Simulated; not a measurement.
Results of a calculation; reference values are marked as such.
Q: These are the eigenvalues of the occupied orbitals of an atom or ion with whole-number occupations (eV). Code: a radial shooting solver on a logarithmic mesh with Libxc functionals. Model: scalar-relativistic Kohn-Sham, PBEsol, spin-unpolarised, spherical densities, point nucleus.

1s: -120295.0
2s: -23464.46
2p: -19595.45
3s: -6728.128
3p: -5656.261
3d: -4749.644
4s: -2468.161
4p: -2111.788
4d: -1763.056
4f: -1400.716

Which element is it, and in what charge state? The configuration may be excited.

A: Z = 93, neptunium, charge +34: Np34+ in [Kr] 4d10 4f13. The list shows which subshells hold electrons but not how many an open one holds; the 1s level, -4420.8 hartree, gives Z - s = 94.0 by -(Z - s)^2/2, which with screening and relativity narrows Z to a few neighbours, and the depths of the outer levels then fix element, charge and occupations together.

Time and hardware: the calculation behind this took 0.14 s on one thread (processor not recorded).
